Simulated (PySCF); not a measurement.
Hf(C5H4SMe)Cl3, C6H7Cl3HfS (singlet state).
SMILES: `CS[c-]12->[Hf+]345([Cl])([Cl])([Cl])<-[cH]([cH]->3[cH]->41)[cH]->52`

Computed, not measured: TDDFT B3LYP/def2-SVPD, vertical, gas phase, core orbitals frozen in the response, def2 core potentials past Kr (PySCF). Isolated species at its PBE0-D3(BJ)/def2-SVP geometry, gas phase. Spin–orbit coupling is left out. The geometry optimisation had not met its thresholds, so the values belong to a structure short of the stationary point.

Problem. Predict the UV-vis stick spectrum at this level.

Solution. 

```
state  E (eV)  λ (nm)  ν̃ (cm⁻¹)       f  main configurations (H = HOMO, L = LUMO)
   S1    3.71   334.2      29930  0.0020                                 H→L (98%)
   S2    3.99   310.9      32160   0.046                  H→L+1 (83%), H→L+2 (16%)
   S3    4.23   292.9      34140   0.086                  H→L+2 (82%), H→L+1 (14%)
   S4    4.83   256.7      38960   0.021                               H-1→L (96%)
   S5    4.94   251.0      39840  0.0090                             H-1→L+1 (96%)
   S6    5.24   236.4      42300   0.013                             H-1→L+2 (93%)
   S7    5.29   234.5      42640  0.0010                  H→L+3 (82%), H→L+6 (11%)
   S8    5.50   225.5      44340  0.0017     H-2→L (50%), H→L+4 (22%), H→L+5 (20%)
   S9    5.53   224.1      44610   0.013      H→L+4 (43%), H-2→L (36%), H→L+5 (9%)
  S10    5.64   219.8      45500   0.016     H→L+5 (33%), H→L+6 (30%), H→L+4 (15%)
```

Triplets, Tamm–Dancoff:

```tsv
state	E (eV)	λ (nm)	main configurations (H = HOMO, L = LUMO)
T1	3.46	358.1	H→L (91%)
T2	3.52	351.8	H→L+1 (90%)
T3	4.06	305.6	H→L+2 (96%)
T4	4.46	278.2	H-1→L (96%)
```

The lowest singlet lies at 3.71 eV (334 nm, ultraviolet) and is very weak; its leading configuration is HOMO→LUMO (98%). The strongest level in the table is S3 at 4.23 eV (293 nm, f = 0.086). For S1 the Löwdin share of hafnium is at most 7% in HOMO and 51% in LUMO (ligand-to-metal charge transfer by this measure); for S3 the Löwdin share of hafnium is at most 7% in HOMO and 66% in LUMO+2 (ligand-to-metal charge transfer by this measure). The listed states span 1.93 eV, and the widest gap between neighbours is 0.60 eV (S3 to S4). Weighted by f, the mean energy of these states is 4.53 eV. The window holds the lowest 10 singlets.

Timing: the TDDFT B3LYP/def2-SVPD run behind this (18 atoms in its input) took 3.4 min on one thread of Arm Neoverse V1, with a peak memory of 1.6 GiB. The host was shared with other jobs.
